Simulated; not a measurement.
Results of a calculation; reference values are marked as such.
C4+, configuration 1s1 2s1 (not the ground configuration). Code: a radial shooting solver on a logarithmic mesh with Libxc functionals. Model: non-relativistic Kohn-Sham, PBEsol, spin-polarised, spherical densities, point nucleus; open shells are filled with parallel spins first.

Unscreened Slater integrals over Kohn-Sham orbitals (cm^-1). They are taken over the spin-up orbitals. Empty in this configuration: 2p.

integral    value
F0(2s,2s)  179850
F0(2s,1s)  250650
G0(2s,1s)   23581
F0(2s,2p)  190230
G1(2s,2p)  109990
F0(1s,1s)  815030
F0(1s,2p)  279880
G1(1s,2p)   48201
F0(2p,2p)  206400
F2(2p,2p)   98945

The run behind this needed 0.04 s (wall time) on one thread (processor not recorded).
